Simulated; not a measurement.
Fr LXXII, 16 electrons, occupied as [Ne] 3s2 3p4 (the NIST ground configuration). Calculated with a radial shooting solver on a logarithmic mesh with Libxc functionals: Dirac Kohn-Sham, BLYP, spin-unpolarised, spherical densities, finite nucleus; open shells fill j = l - 1/2 first; Fermi nuclear charge, rms radius 5.6951 fm.

Spin-orbit splittings of the eigenvalues, e(l+1/2) - e(l-1/2), with zeta = 2 splitting/(2l+1) and mean radii in bohr:

shell  occ.  splitting (eV)  zeta (eV)  <r> j=l-1/2  <r> j=l+1/2
2p        6            2967       1978      0.04961      0.05888
3p        4               ?          ?       0.1396       0.1536

Estimate the 3p splitting.

Answer. 793.2 eV (zeta = 528.8 eV).

Timing: the run behind this took 0.07 s (wall time) on one thread (processor not recorded).
